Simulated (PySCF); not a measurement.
**A series of derivatives of CC([SiH3])C#N**

Parent skeleton `[CH3:1][CH:2]([SiH3:3])[C:4]#[N:5]`; one hydrogen on atom 1 is replaced by X. Hydrogens on one atom are averaged.

- GFN2-xTB structure
- GIAO PBE0/pcSseg-1 shieldings
- run in PySCF 2.14.0 with density-fitted response routines
- isolated molecule, non-relativistic Hamiltonian, fast rotation and ring inversion assumed for equivalent nuclei, one conformer

δ = σ(ref) − σ, references computed at the same level: TMS for ¹³C (σref 186.93), ²⁹Si (σref 349.16), ¹H (σref 31.72); ¹⁵N (σref 267.73) vs NH3.

Problem. Give δ (ppm) for X = 2-furyl, CHO, CH2CN, OSiH3, OCOCH3.

Solution. 
| X | SMILES | C1 | C2 | Si3 | C4 | N5 | H(C1) | H(C2) | H(Si3) |
| --- | --- | --- | --- | --- | --- | --- | --- | --- | --- |
| 2-furyl | N#C[C@@H]([SiH3])Cc1ccco1 | 34.0 | 10.1 | -61.9 | 125.6 | 297.5 | 3.24 | 2.47 | 3.62 |
| CHO | N#C[C@H]([SiH3])CC=O | 49.5 | 3.9 | -60.5 | 125.7 | 299.6 | 2.97 | 2.24 | 4.05 |
| CH2CN | N#CCC[C@H]([SiH3])C#N | 31.5 | 9.8 | -59.3 | 124.9 | 301.1 | 1.77 | 2.37 | 4.10 |
| OSiH3 | N#C[C@H]([SiH3])CO[SiH3] | 67.4 | 15.3 | -68.2 | 123.7 | 301.4 | 4.05 | 2.55 | 4.06 |
| OCOCH3 | CC(=O)OC[C@H]([SiH3])C#N | 66.6 | 10.5 | -63.7 | 123.0 | 302.6 | 4.40 | 2.44 | 4.07 |

Problem. Which position responds most, and to which substituents?

Solution. C1: from 31.5 ppm with CH2CN to 67.4 ppm with OSiH3.

Experimental scales use liquid or dissolved standards, which lie at an offset from isolated NH3 (liquid NH3: subtract about 20 ppm). Unscaled 15N shifts of sp2 nitrogen come out 20 to 40 ppm too high even then.

Time and hardware: 5 timed runs behind this (PBE0/pcSseg-1 NMR shielding; inputs of 14 to 19 atoms) took 64 s to 1.8 min of wall time each (median 79 s), on one thread of Intel Xeon at 2.5 GHz. The hosts were shared with other jobs, which can slow a run.
